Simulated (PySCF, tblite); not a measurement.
Isomers of C6H5ClOS. Computed with GFN2-xTB (tblite): harmonic, unscaled wavenumbers at the GFN2-xTB geometry, gas phase. Errors from tens to a few hundred cm⁻¹ against measured bands are possible. One conformer each.

Electronic energies: PBE0/pcSseg-1 single points on the GFN2-xTB geometries (PySCF, gas phase).

| SMILES | electronic energy, lowest = 0 (kcal/mol) |
| --- | --- |
| Cc1csc(C(=O)Cl)c1 | 1.1 |
| Cc1ccsc1C(=O)Cl | 1.0 |
| Cc1ccc(C(=O)Cl)s1 | 0.0 |

Q: How do GFN2-xTB zero-point energies change the relative energies?

A: 
| SMILES | ZPE (kcal/mol) | of it from modes above 1550 cm⁻¹ | electronic (kcal/mol) | with ZPE, lowest = 0 (kcal/mol) | lowest mode (cm⁻¹) | rings |
| --- | --- | --- | --- | --- | --- | --- |
| Cc1ccc(C(=O)Cl)s1 | 57.9 | 24.5 | 0.0 | 0.0 | 45 | 1 |
| Cc1ccsc1C(=O)Cl | 58.0 | 24.5 | 1.0 | 1.0 | 48 | 1 |
| Cc1csc(C(=O)Cl)c1 | 58.0 | 26.8 | 1.1 | 1.1 | 51 | 1 |

The zero-point energies span 0.1 kcal/mol, from `Cc1ccc(C(=O)Cl)s1` to `Cc1ccsc1C(=O)Cl`. The order is unchanged.

Q: And how do the electronic energies of GFN2-xTB itself compare?

A: `Cc1ccc(C(=O)Cl)s1` 0.9; `Cc1ccsc1C(=O)Cl` 0.0; `Cc1csc(C(=O)Cl)c1` 1.2 kcal/mol, lowest = 0. Against the energies above, taken from the same isomer `Cc1ccc(C(=O)Cl)s1`, the largest difference is 1.9 kcal/mol.

Wall time of the runs with 14 atoms in the input, where recorded: PBE0/pcSseg-1 NMR shielding in PySCF (3 runs), 49 to 84 s each. They ran on one thread of Arm Neoverse N1 (where recorded). Some hosts were shared with other jobs.
